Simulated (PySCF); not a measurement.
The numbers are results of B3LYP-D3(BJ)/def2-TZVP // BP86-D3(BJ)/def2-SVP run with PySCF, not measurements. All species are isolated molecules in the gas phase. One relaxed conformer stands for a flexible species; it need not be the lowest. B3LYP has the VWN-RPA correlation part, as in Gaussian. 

Reference species: [Mo(CH3)6] (neutral, multiplicity 1).

- mean distance from the central atom to its bonded neighbours: 2.159 Å
- LUMO: -2.37 eV
- HOMO–LUMO gap: 4.44 eV

After one change: the mean distance from the central atom to its bonded neighbours falls by 0.157 Å; the LUMO goes up by 0.31 eV; the HOMO–LUMO gap drops by 0.55 eV.

### Question
Which change was made? The new species is one of these.
A. [Mo(NH2)6]
B. [Mo(NH2)4(CH3)2]
C. [Mo(NH2)2(CH3)4]
D. [Mo(NH2)5(CH3)]

### Answer
A, [Mo(NH2)6]
